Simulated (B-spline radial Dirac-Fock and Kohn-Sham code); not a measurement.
Subshell cross sections of Po³⁺, photon energy 99 eV

System: Po³⁺, configuration [Xe] 4f14 5d10 6s2 6p1.

Calculated with a B-spline atomic structure program, using Dirac-Hartree-Slater photoionisation with all multipoles and Dirac-Fock thresholds. The asymmetry parameter β is from the dipole term alone. Kinetic energies are from the vacuum level. Open shells are spread statistically over j, without multiplet splitting.

```
subshell  electrons  binding (eV)  kinetic (eV)  σ (kb)      β
   5d3/2          4         71.60         27.40    2370   1.16
   5d5/2          6         68.15         30.85       ?      ?
      6s          2         46.87         52.13    46.5   0.76
   6p1/2       0.33         36.68         62.32    18.4   1.02
   6p3/2       0.67         33.14         65.86    25.2  -0.07
```

Task: What are σ and β for 5d5/2?

Result: σ = 2810 kb, the largest of all subshells and 53 % of the total, and β = 1.47.

At such low photon energies correlation between channels can change these cross sections by tens of per cent.
